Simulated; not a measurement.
`CN(C#N)CF` + `[Cl][SnH3]` → `N#[C][SnH2][Cl]` + `CNCF`  (formal exchange of groups at a C–N bond)

Calculated with an electronic-structure code (gas phase, PBE0-D4/def2-TZVP geometries, no zero-point term in ΔE). CCSD(T)/CBS is the MP2 limit (def2-TZVPP, def2-QZVPP) plus CCSD(T) − MP2 in def2-TZVPP, frozen cores. DFT in def2-TZVPP. def2 core potentials past Kr. For Sn outer-core shells are correlated without core-valence functions, which leaves a few kJ/mol of doubt a bond. One conformer a species, not always the lowest.

CCSD(T)/CBS gives -70.4 kJ/mol.

(1) Another level gave -47.0 kJ/mol. Which?
A. B2PLYP/def2-TZVPP
B. LC-ωPBE/def2-TZVPP
C. PBE0-D4/def2-TZVPP
D. LDA (SPW92)/def2-TZVPP

Largest T1 diagnostic among the species: 0.013.

Results:

(1) C. PBE0-D4 -47.0, LC-ωPBE -52.9, LDA (SPW92) -26.5, B2PLYP -60.2 kJ/mol.

In def2-TZVPP, CCSD(T) changes the Hartree–Fock value by −5.4 kJ/mol (the triples alone add −0.1 kJ/mol) and MP2 changes it by −6.8 kJ/mol. Leaving LDA and LC-ωPBE aside and taking each functional with its dispersion term where it has one, the values, not all of them listed here, spread over 15.0 kJ/mol, from B2PLYP to PBE-D4. LDA lies +20.0 kJ/mol from PBE without D4.

CCSD(T)/CBS has its own doubt, a few kJ/mol and more with outer-core shells, so smaller differences from it don't rank the levels.

Wall times of runs on species here (5 to 11 atoms): PBE-D4/def2-TZVPP single point (4 runs), 1.1 to 2.2 s each; PBE0-D4/def2-TZVP vibrational analysis (4 runs), 15 s to 1.8 min each. They ran on 2 to 4 threads of AMD EPYC 7B13 or Intel Xeon Platinum 8581C (where recorded). Some hosts were shared with other jobs. The program was a development build.
